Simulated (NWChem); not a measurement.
System: AlNH3ClF2; SMILES of its parts N.[Al]([F])([F])[Cl]

Input file for NWChem:

```
start job
memory heap 200 mb stack 900 mb global 1100 mb
geometry units angstroms noautosym nocenter noautoz
  Al     0.017499    -0.255518     0.270690
  F      1.551767    -0.696436     0.762593
  F     -1.255844    -1.099171     0.946879
  Cl    -0.303073     1.795270    -0.130692
  N      0.012501    -1.062144    -1.566528
  H     -0.136339    -0.352864    -2.286564
  H     -0.730882    -1.759271    -1.643354
  H      0.904835    -1.525072    -1.750767
end
basis spherical
  * library pcsseg-1
end
dft
  xc pbe0
  iterations 150
end
property
  shielding 6 1 2 4 5 6 7
  efieldgrad
end
task dft property
```

NWChem printed, in part:

```
             Northwest Computational Chemistry Package (NWChem) 7.3.0
             --------------------------------------------------------

                             Geometry "geometry" -> ""
                             -------------------------

 Output coordinates in angstroms (scale by  1.889725989 to convert to a.u.)

  No.       Tag          Charge          X              Y              Z
 ---- ---------------- ---------- -------------- -------------- --------------
    1 Al                  13.0000     0.01749900    -0.25551800     0.27069000
    2 F                    9.0000     1.55176700    -0.69643600     0.76259300
    3 F                    9.0000    -1.25584400    -1.09917100     0.94687900
    4 Cl                  17.0000    -0.30307300     1.79527000    -0.13069200
    5 N                    7.0000     0.01250100    -1.06214400    -1.56652800
    6 H                    1.0000    -0.13633900    -0.35286400    -2.28656400
    7 H                    1.0000    -0.73088200    -1.75927100    -1.64335400
    8 H                    1.0000     0.90483500    -1.52507200    -1.75076700

 Effective nuclear repulsion energy (a.u.)     298.3535497179

                              NWChem Property Module
                              ----------------------

  itol2e modified to match energy
  convergence criterion.

                                 NWChem DFT Module
                                 -----------------

 Summary of "ao basis" -> "ao basis" (spherical)
 ------------------------------------------------------------------------------
       Tag                 Description            Shells   Functions and Types
 ---------------- ------------------------------  ------  ---------------------
 Al                         pcsseg-1                10       24   4s5p1d
 F                          pcsseg-1                 7       17   3s3p1d
 Cl                         pcsseg-1                10       24   4s5p1d
 N                          pcsseg-1                 7       17   3s3p1d
 H                          pcsseg-1                 3        5   2s1p

  itol2e modified to match energy
  convergence criterion.

            General Information
            -------------------
          SCF calculation type: DFT
          Wavefunction type:  closed shell.
          No. of atoms     :     8
          No. of electrons :    58
           Alpha electrons :    29
            Beta electrons :    29
          Charge           :     0
          Spin multiplicity:     1
          Use of symmetry is: off; symmetry adaption is: off
          Maximum number of iterations: 150
          AO basis - number of functions:   114
                     number of shells:    50
          Convergence on energy requested:  1.00D-07
          Convergence on density requested:  1.00D-05
          Convergence on gradient requested:  5.00D-04

              XC Information
              --------------
                         PBE0 Method XC Functional
                     Hartree-Fock (Exact) Exchange  0.250
          PerdewBurkeErnzerhof Exchange Functional  0.750
            Perdew 1991 LDA Correlation Functional  1.000 local
           PerdewBurkeErnz. Correlation Functional  1.000 non-local

             Grid Information
             ----------------
          Grid used for XC integration:  fine
          Radial quadrature: Mura-Knowles
          Angular quadrature: Lebedev.
          Tag              B.-S. Rad. Rad. Pts. Rad. Cut. Ang. Pts.
          ---              ---------- --------- --------- ---------
          Al                  1.25      123          10.0       770
          F                   0.50       70          10.0       590
          Cl                  1.00      123          11.0       770
          N                   0.65       70          10.0       590
          H                   0.35       60          11.0       590
          Grid pruning is: on
          Number of quadrature shells:   636
          Spatial weights used:  Erf1

      Superposition of Atomic Density Guess
      -------------------------------------

 Sum of atomic energies:        -955.80904439

      Non-variational initial energy
      ------------------------------

 Total energy =    -956.826905
 1-e energy   =   -1918.552700
 2-e energy   =     663.372246
 HOMO         =      -0.456114
 LUMO         =      -0.007136

   convergence    iter        energy       DeltaE   RMS-Dens  Diis-err
 ---------------- ----- ----------------- --------- --------- ---------
 d= 0,ls=0.0,diis     1   -958.4672055422 -1.26D+03  1.07D-02  1.32D+00
 d= 0,ls=0.0,diis     2   -958.4206100791  4.66D-02  5.69D-03  2.20D+00
 d= 0,ls=0.0,diis     3   -958.5836769716 -1.63D-01  7.06D-04  2.82D-02
 d= 0,ls=0.0,diis     4   -958.5853802224 -1.70D-03  3.22D-04  2.69D-03
 d= 0,ls=0.0,diis     5   -958.5856678197 -2.88D-04  4.31D-05  1.02D-04
  Resetting Diis
 d= 0,ls=0.0,diis     6   -958.5856771854 -9.37D-06  1.09D-05  4.97D-06
 d= 0,ls=0.0,diis     7   -958.5856775972 -4.12D-07  7.54D-06  6.80D-07
 d= 0,ls=0.0,diis     8   -958.5856775625  3.46D-08  3.98D-06  1.04D-06

         Total DFT energy =     -958.585677562529
      One electron energy =    -1923.843059244111
           Coulomb energy =      742.441703934427
    Exchange-Corr. energy =      -75.537871970769
 Nuclear repulsion energy =      298.353549717925

 Numeric. integr. density =       57.999999230091

                       DFT Final Molecular Orbital Analysis
                       ------------------------------------

 Vector   27  Occ=2.000000D+00  E=-3.751764D-01
              MO Center= -1.6D-01,  9.0D-01,  4.3D-02, r^2= 3.5D+00
   Bfn.  Coefficient  Atom+Function         Bfn.  Coefficient  Atom+Function
  ----- ------------  ---------------      ----- ------------  ---------------
    73      0.443570  4 Cl py                76      0.322814  4 Cl py
    49      0.176388  3 F  py                32      0.174761  2 F  py
    35      0.165712  2 F  py                52      0.164557  3 F  py
    15     -0.134322  1 Al py                64     -0.115748  4 Cl py
    67     -0.115119  4 Cl py                 3     -0.113783  1 Al s

 Vector   28  Occ=2.000000D+00  E=-3.307331D-01
              MO Center= -2.9D-01,  1.7D+00, -1.3D-01, r^2= 1.5D+00
   Bfn.  Coefficient  Atom+Function         Bfn.  Coefficient  Atom+Function
  ----- ------------  ---------------      ----- ------------  ---------------
    74      0.540151  4 Cl pz                77      0.474659  4 Cl pz
    65     -0.142282  4 Cl pz                68     -0.142399  4 Cl pz
    73      0.119959  4 Cl py                76      0.107617  4 Cl py
    85      0.079703  5 N  s                 71      0.072032  4 Cl pz
    16      0.050966  1 Al pz                90      0.048002  5 N  py

 Vector   29  Occ=2.000000D+00  E=-3.265197D-01
              MO Center= -2.7D-01,  1.6D+00, -7.9D-02, r^2= 1.7D+00
   Bfn.  Coefficient  Atom+Function         Bfn.  Coefficient  Atom+Function
  ----- ------------  ---------------      ----- ------------  ---------------
    72      0.546767  4 Cl px                75      0.472721  4 Cl px
    63     -0.143387  4 Cl px                66     -0.143335  4 Cl px
    35     -0.078272  2 F  py                73      0.078448  4 Cl py
    32     -0.076121  2 F  py                52      0.074030  3 F  py
    49      0.072545  3 F  py                69      0.072198  4 Cl px

 Vector   30  Occ=0.000000D+00  E=-1.347204D-02
              MO Center=  1.0D-02, -1.1D+00, -1.6D+00, r^2= 4.8D+00
   Bfn.  Coefficient  Atom+Function         Bfn.  Coefficient  Atom+Function
  ----- ------------  ---------------      ----- ------------  ---------------
    85      1.080138  5 N  s                101     -0.540691  6 H  s
   106     -0.535139  7 H  s                111     -0.535224  8 H  s
     4     -0.458942  1 Al s                 84      0.226148  5 N  s
    76     -0.143116  4 Cl py                62      0.141978  4 Cl s
    94     -0.140506  5 N  pz                27      0.119286  2 F  s

 Vector   31  Occ=0.000000D+00  E= 4.627057D-02
              MO Center=  9.0D-03,  1.1D-01,  9.3D-01, r^2= 5.0D+00
   Bfn.  Coefficient  Atom+Function         Bfn.  Coefficient  Atom+Function
  ----- ------------  ---------------      ----- ------------  ---------------
     4      0.973217  1 Al s                 19      0.504324  1 Al pz
    85      0.373131  5 N  s                 62     -0.337378  4 Cl s
   101     -0.294800  6 H  s                 18      0.272258  1 Al py
    27     -0.244578  2 F  s                 44     -0.244545  3 F  s
    76      0.232987  4 Cl py                77     -0.214654  4 Cl pz

 Vector   32  Occ=0.000000D+00  E= 6.555705D-02
              MO Center= -7.5D-02, -7.0D-01, -2.1D+00, r^2= 4.2D+00
   Bfn.  Coefficient  Atom+Function         Bfn.  Coefficient  Atom+Function
  ----- ------------  ---------------      ----- ------------  ---------------
   101      1.593380  6 H  s                106     -0.784377  7 H  s
   111     -0.787690  8 H  s                 93     -0.680393  5 N  py
    94      0.326690  5 N  pz                90     -0.223869  5 N  py
    18      0.185218  1 Al py               100      0.173197  6 H  s
    87     -0.123732  5 N  py                92      0.119805  5 N  px

     Multipole analysis of the density
     ---------------------------------

     L   x y z        total         alpha         beta         nuclear
     -   - - -        -----         -----         ----         -------
     0   0 0 0     -0.000000    -29.000000    -29.000000     58.000000

     1   1 0 0      0.012985      2.025028      2.025028     -4.037071
     1   0 1 0     -1.148659     -0.541427     -0.541427     -0.065804
     1   0 0 1     -2.311230     -1.189699     -1.189699      0.068168

     2   2 0 0    -34.563098    -86.567710    -86.567710    138.572322
     2   1 1 0      0.048089     12.075704     12.075704    -24.103318
     2   1 0 1     -0.038796     -0.866906     -0.866906      1.695015
     2   0 2 0    -31.554353   -166.334870   -166.334870    301.115386
     2   0 1 1      6.059302      4.850169      4.850169     -3.641035
     2   0 0 2    -24.365613    -88.457723    -88.457723    152.549833

          -----------------------
          Electric field gradient
          -----------------------

[...]

          -----------------------------------------
          Chemical Shielding Tensors (GIAO, in ppm)
          -----------------------------------------

                                NWChem CPHF Module
                                ------------------

  scftype          =     RHF
  nclosed          =       29
  nopen            =        0
  variables        =     2465
  # of vectors     =        3
  tolerance        = 0.10D-03
  level shift      = 0.00D+00
  max iterations   =       50
  max subspace     =       30

 SCF residual:    8.6351586669307847E-005

Iterative solution of linear equations
  No. of variables     2465
  No. of equations        3
  Maximum subspace       30
        Iterations       50
       Convergence  1.0D-04

   iter   nsub   residual    time
   ----  ------  --------  ---------
     1      3    3.16D-01      97.4
     2      6    1.32D-02     108.5
     3      9    3.82D-04     119.4
     4     12    2.36D-05     130.5

      Atom:    1  Al
        Diamagnetic
    792.9895     -0.3197      0.0422
     -0.3197    795.0952     -0.1626
      0.0422     -0.1626    793.2253

        Paramagnetic
   -273.6335     -2.1764     -0.3979
     -2.1764   -273.1301    -31.3784
     -0.3979    -31.3784   -348.5892

        Total Shielding Tensor
    519.3560     -2.4961     -0.3557
     -2.4961    521.9651    -31.5409
     -0.3557    -31.5409    444.6361

           isotropic =     495.3191
          anisotropy =      57.3458

          Principal Components and Axis System
                 1           2           3
              533.5496    519.0206    433.3870

      1        -0.1555      0.9877      0.0136
      2         0.9312      0.1420      0.3358
      3        -0.3297     -0.0649      0.9418

      Atom:    2  F
        Diamagnetic
    483.3976     -6.8557      8.3450
     -6.8557    463.5766     -2.0365
      8.3450     -2.0365    464.7835

        Paramagnetic
    -81.1368    -20.6866     18.9690
    -20.6866   -129.6936    -19.5894
     18.9690    -19.5894   -139.8999

        Total Shielding Tensor
    402.2608    -27.5423     27.3140
    -27.5423    333.8831    -21.6259
     27.3140    -21.6259    324.8836

           isotropic =     353.6758
          anisotropy =     104.2405

          Principal Components and Axis System
                 1           2           3
              423.1695    330.7993    307.0587

      1         0.8801      0.4707     -0.0616
      2        -0.3494      0.7301      0.5873
      3         0.3215     -0.4954      0.8070

      Atom:    3  Cl
        Diamagnetic
   1146.3275     -1.1207      0.1187
     -1.1207   1153.7451     -0.4940
      0.1187     -0.4940   1146.8866

        Paramagnetic
   -175.8897    -18.7725      1.9033
    -18.7725    -54.3363    -14.1753
      1.9033    -14.1753   -180.7056

        Total Shielding Tensor
    970.4378    -19.8932      2.0220
    -19.8932   1099.4088    -14.6693
      2.0220    -14.6693    966.1810

           isotropic =    1012.0092
          anisotropy =     137.9837

          Principal Components and Axis System
                 1           2           3
             1103.9984    967.4512    964.5781

      1        -0.1481      0.9878      0.0483
      2         0.9832      0.1417      0.1151
      3        -0.1068     -0.0645      0.9922

      Atom:    4  N
        Diamagnetic
    316.2081     -0.1883     -0.0227
     -0.1883    317.7281      0.5145
     -0.0227      0.5145    316.9742

        Paramagnetic
    -89.2074     -1.2656      0.3218
     -1.2656    -80.7396     -0.3562
      0.3218     -0.3562    -85.2557

        Total Shielding Tensor
    227.0007     -1.4539      0.2991
     -1.4539    236.9885      0.1584
      0.2991      0.1584    231.7185

           isotropic =     231.9026
          anisotropy =       7.9435

          Principal Components and Axis System
                 1           2           3
              237.1982    231.7367    226.7728

      1        -0.1405      0.0666      0.9878
      2         0.9899     -0.0117      0.1416
      3         0.0209      0.9977     -0.0643

      Atom:    5  H
        Diamagnetic
     20.9151     -2.0035      1.9402
     -2.0035     31.3136     -6.9218
      1.9402     -6.9218     34.9684

        Paramagnetic
      1.9122      0.3115     -0.3998
      0.3115      0.3283      1.1322
     -0.3998      1.1322     -1.6380

        Total Shielding Tensor
     22.8273     -1.6921      1.5404
     -1.6921     31.6419     -5.7896
      1.5404     -5.7896     33.3304

           isotropic =      29.2665
          anisotropy =      14.0948

          Principal Components and Axis System
                 1           2           3
               38.6631     26.6527     22.4839

      1         0.1421     -0.0637      0.9878
      2        -0.6499      0.7467      0.1416
      3         0.7466      0.6621     -0.0647

      Atom:    6  H
        Diamagnetic
     30.8575      9.5776      1.6776
      9.5776     31.7258      3.2974
      1.6776      3.2974     24.7805

        Paramagnetic
     -0.1640     -1.6552     -0.6559
     -1.6552     -0.4238     -1.0276
     -0.6559     -1.0276      0.5411

        Total Shielding Tensor
     30.6935      7.9224      1.0217
      7.9224     31.3020      2.2698
      1.0217      2.2698     25.3216

           isotropic =      29.1057
          anisotropy =      15.3209

          Principal Components and Axis System
                 1           2           3
               39.3197     25.2430     22.7545

      1         0.6776     -0.3653      0.6382
      2         0.7165      0.1325     -0.6849
      3         0.1656      0.9214      0.3516
```

Level: PBE0/pcSseg-1, GIAO. The geometry was optimised at PBE0/def2-SVP. NWChem prints the field gradient with the sign opposite to the second derivative of the potential. The output numbers the shielded atoms by their place in the input's list. The printed shielding anisotropy is the first printed principal value minus the mean of the other two.
